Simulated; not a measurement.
One change: `C[O][GeH]([OH])[F]` becomes `[OH][GeH]([F])[CH2]Cl`.

PBE0-D4/def2-TZVP geometries, multiplicity 1. Each molecule was computed in one conformer, which needn't be the lowest.

Scalar relativity is left out up to krypton.

| property | `C[O][GeH]([OH])[F]` |
| --- | --- |
| LUMO energy (PBE/def2-TZVPP) / eV | -0.79 |
| size of the dipole moment (PBE/def2-TZVPP) / D | 0.72 |
| HOMO energy (ωB97M-V/def2-TZVPP) / eV | -10.94 |
| size of the dipole moment (B3LYP/def2-TZVPP) / D | 0.72 |
| HOMO energy (B3LYP/def2-TZVPP) / eV | -8.26 |
| HOMO–LUMO gap (B3LYP/def2-TZVPP) / eV | 8.10 |

(1) Give the same properties after the change, and the shifts. (Best estimate.)

Answers

(1) The program gave:
```json
{"property": "LUMO energy (PBE/def2-TZVPP) / eV", "`[OH][GeH]([F])[CH2]Cl`": "-1.09", "shift": "-0.30"}
{"property": "size of the dipole moment (PBE/def2-TZVPP) / D", "`[OH][GeH]([F])[CH2]Cl`": "1.40", "shift": "0.68"}
{"property": "HOMO energy (ωB97M-V/def2-TZVPP) / eV", "`[OH][GeH]([F])[CH2]Cl`": "-10.60", "shift": "0.34"}
{"property": "size of the dipole moment (B3LYP/def2-TZVPP) / D", "`[OH][GeH]([F])[CH2]Cl`": "1.45", "shift": "0.73"}
{"property": "HOMO energy (B3LYP/def2-TZVPP) / eV", "`[OH][GeH]([F])[CH2]Cl`": "-8.13", "shift": "0.13"}
{"property": "HOMO–LUMO gap (B3LYP/def2-TZVPP) / eV", "`[OH][GeH]([F])[CH2]Cl`": "7.76", "shift": "-0.34"}
```

With PBE0 the HOMO rises by 0.15 eV and the LUMO falls by 0.29 eV, so the gap narrows by about 0.44 eV. PBE moves the HOMO by -0.10 eV and ωB97M-V by 0.34 eV. Dipoles are sizes alone; their direction can turn.

B3LYP here is the variant with VWN-RPA as its local correlation; programs differ in this.

Positive LUMOs are unbound, so they and the gaps depend on the basis.

Wall-clock times of runs on species here (9 to 10 atoms): PBE0-D4/def2-TZVPP single point (2 runs), 3.2 to 4 s each on 2 to 4 threads; wB97M-V/def2-TZVPP single point (2 runs), 11 to 14 s each on 2 to 4 threads; PBE0-D4/def2-TZVP relaxation (2 runs), 24 to 46 s each on 2 to 4 threads, plus one NVIDIA H100 GPU for one of the runs. They ran on AMD EPYC 7R13 or Arm Neoverse V2. The hosts and some GPUs were shared with other jobs. The program was a development build.
